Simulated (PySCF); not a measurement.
An unknown is described by computed data only.

Elements present: C, F, H, N and Si. Monoisotopic mass: 123.0336 u.

- NMR, other nuclei: isotropic shieldings of nuclei other than C and H, by class: 255 (1 N), 481 (1 F), 361 (1 Si), 474 (1 Si) ppm [GIAO PBE0/pcSseg-1]
- Rotational structure: rotational constants A, B, C: 2.878, 1.296, 1.240 GHz [GFN2-xTB]
- 13C NMR: chemical shifts (computed TMS as zero) by class: 82.7 (1 C), 3.3 (1 C) ppm [GIAO PBE0/pcSseg-1]
- UV, strongest line: among the 8 lowest singlet transitions: S5 at 7.57 eV (164 nm, f = 0.087) [TDDFT CAM-B3LYP/def2-SVPD]
- Dipole: 1.17 D [CAM-B3LYP/def2-SVPD]
- Triplet: lowest triplet excitation (Tamm–Dancoff): 5.69 eV [TDA CAM-B3LYP/def2-SVPD]
- Polarisability: 89.6 au [CAM-B3LYP/def2-SVPD]
- 1H NMR: chemical shifts (computed TMS as zero) by class: 4.99 (1 H), 4.73 (1 H), 3.22 (3 H), 0.50 (2 H), 0.34 (3 H) ppm [GIAO PBE0/pcSseg-1]

Gas-phase values; electronic properties from PySCF, density fitting. Levels stand in brackets. One conformer (not necessarily the lowest) at the GFN2-xTB geometry, without solvent, vibrations or thermal averaging. NMR classes are plain means over equivalent atoms (diastereotopic ones count apart unless rotation or inversion swaps them), as if these changed places fast.

Task: Which formula fits the mass and the elements?

Result: C2H10FNSi2 (calculated 123.0336). No other formula that holds each of these elements comes within 0.0003 u with a fitting electron parity and a possible valence count.

Task: Give a SMILES that accounts for the data.

Result: Numbering: `[CH3:1][Si@@:2]([NH2:3])([SiH3:4])[CH2:5][F:6]`. Its formula, C2H10FNSi2, gives 0 degrees of unsaturation, so no ring and no π bond. 2 carbons fall into 2 classes; from least to most shielded: sp3 C–F carbon [C5] (82.7 ppm), Si-methyl carbon [C1] (3.3 ppm). Hydrogen classes from least to most shielded: 1 H on an sp3 C–F carbon, C5 (4.99 ppm), 1 H on an sp3 C–F carbon, C5 (4.73 ppm), 3 H on an SiH3 silicon, Si4 (3.22 ppm), 2 H on a silicon-bound nitrogen, N3 (0.50 ppm, a mean of values up to 0.8 ppm apart in this geometry), 3 H on an Si-methyl carbon, C1 (0.34 ppm, a mean of values up to 0.9 ppm apart in this geometry). The other shieldings belong to: 255 ppm, silicon-bound nitrogen [N3]; 481 ppm, alkyl fluorine [F6]; 361 ppm, four-coordinate silicon [Si2]; 474 ppm, SiH3 silicon [Si4]. The optimised geometry has point group C1 and is an asymmetric top. Structure: `C[Si@@](N)([SiH3])CF`. Computed isomers that give other values at the same levels: `CCN([SiH3])[SiH2]F` (13C chemical shifts (computed TMS as zero) by class: 45.2 (1 C), 21.1 (1 C) ppm); `CN([SiH3])[Si@H](C)F` (13C chemical shifts (computed TMS as zero) by class: 36.2 (1 C), -0.8 (1 C) ppm); `NCC[SiH2][SiH2]F` (13C chemical shifts (computed TMS as zero) by class: 42.3 (1 C), 14.2 (1 C) ppm). The assignments are read from this structure; whether some other isomer fits the data as well wasn't checked. The mirror image fits equally.

Shape of the structure used: `[CH3:1][Si@@:2]([NH2:3])([SiH3:4])[CH2:5][F:6]`: C1–Si2–C5–F6 64°, H–N3–Si2–C1 -74°, H–N3–Si2–C1 68°.

Wall times with 16 atoms in the input: PBE0/pcSseg-1 NMR shielding (4 runs), 22 to 44 s each; TDDFT CAM-B3LYP/def2-SVPD, 67 s. They ran on one thread of Arm Neoverse N1 or Arm Neoverse V1. This isn't a like-for-like benchmark. The hosts were shared with other jobs.
